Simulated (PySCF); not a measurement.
Highest occupied level (eV) of eight silicon and germanium compounds: PBE beside CAM-B3LYP, computed with PySCF for isolated molecules in the bases named; differences from unrounded values. The eight are the first of their class met in an unordered collection, after screening for sound electronic states; none was chosen by its value. Each molecule has one DFT geometry for both levels.

```csv
molecule,basis,CAM-B3LYP,PBE,difference
"OSi, SMILES O=[Si] (connectivity only; charge and spin as stated), neutral, multiplicity 1",def2-TZVPD,-10.24,-7.47,2.76
"Si(H)(F)(Cl)(OMe) (CH₄ClFOSi), SMILES O([SiH](Cl)F)C",def2-TZVP,-10.45,-7.37,3.08
"C2H7NOSi2, SMILES O[SiH2]C1=NC[SiH2]1",def2-TZVP,-8.49,-5.84,2.66
"CH7ClOSi2, SMILES [SiH3]CO[SiH2]Cl",def2-TZVP,-9.40,-6.61,2.78
"F2H4O3Si2, SMILES O[Si](O)([SiH](F)F)O",def2-TZVP,-9.77,-6.97,2.80
"CH8N2OSi, SMILES N(C)[Si@H](O)N",def2-TZVP,-8.17,-5.35,2.82
"Si(F)2(Me)(OH) (CH4F2OSi), SMILES C[Si](O)(F)F",def2-TZVP,-11.56,-8.15,3.40
"C3H6N2Si, SMILES CC1=NC=N[SiH2]1",def2-TZVP,-8.77,-5.91,2.86
```

PBE lies below CAM-B3LYP in 0 and above it in 8 of the eight; the mean signed difference is 2.89 and the largest 3.40 eV.
